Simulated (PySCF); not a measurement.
# Two-component Hartree-Fock for Pu⁷⁹⁺ (plutonium, charge +79)

Start: [Ne] 3s2 3p3; 3p1/2 filled at m_j = -1/2, +1/2; 3p3/2 filled at m_j = +3/2. Calculated with PySCF 2.14 in an even-tempered Gaussian basis (17 s from 32 bohr⁻², ratio 2.4; 15 p from 42 bohr⁻², ratio 2.4; 4 d from 140 bohr⁻², ratio 2.6; 4 f from 210 bohr⁻², ratio 2.6): generalised Hartree-Fock with the X2C-1e Hamiltonian and a Gaussian nucleus; one run each with spin-orbit coupling (SO) switched off, then screened by Boettger's factors.

| spinor shell | electrons | ε, spin-free (eV) | ε, screened SO (eV) | weight of nominal j (screened SO) | rms radius, screened SO (bohr) |
| --- | --- | --- | --- | --- | --- |
| 1s1/2 | 2 | -130109.1 | -129996.4 | 1.000 | 0.0148 |
| 2s1/2 | 2 | -30489.7 | -30447.3 | 1.000 | 0.0592 |
| 2p1/2 | 2 | -26479.3 | -29697.7 | 1.000 | 0.0494 |
| 2p3/2 | 4 | -26479.3 | -25330.6 | 1.000 | 0.0589 |
| 3s1/2 | 2 | -12190.4 | -12175.3 | 1.000 | 0.144 |
| 3p1/2 | 2 | -11076.4 | -11906.7 | 1.000 | 0.135 |
| 3p3/2 | 1 | -11076.4 | -10738.5 | 1.000 | 0.150 |

```tsv
quantity	spin-free	screened SO
E (hartree)	-21197.71978	-21324.53305
M_J	3/2	3/2
⟨J²⟩	3.750	3.750
⟨L²⟩	0.000	2.709
⟨S²⟩	3.750	1.518
```

Each row is a mean over spinors that exchange with the open shell spreads.

Breit and QED terms are absent; they matter most for the inner s and p1/2 levels.

Densities and radii are taken from the X2C orbitals without a picture-change correction, which distorts them close to the nucleus.

Without spin-orbit coupling the j labels of p, d and f shells carry no meaning; the spin-free column gives the mean over the occupied spinors of each nl shell.

Time and hardware: of two timed runs behind this, the shorter needed 4.7 s of wall time and the longer 10 s, on one thread of Arm Neoverse N1. The hosts were shared with other jobs. Work shared with other runs, such as the integrals, isn't counted.
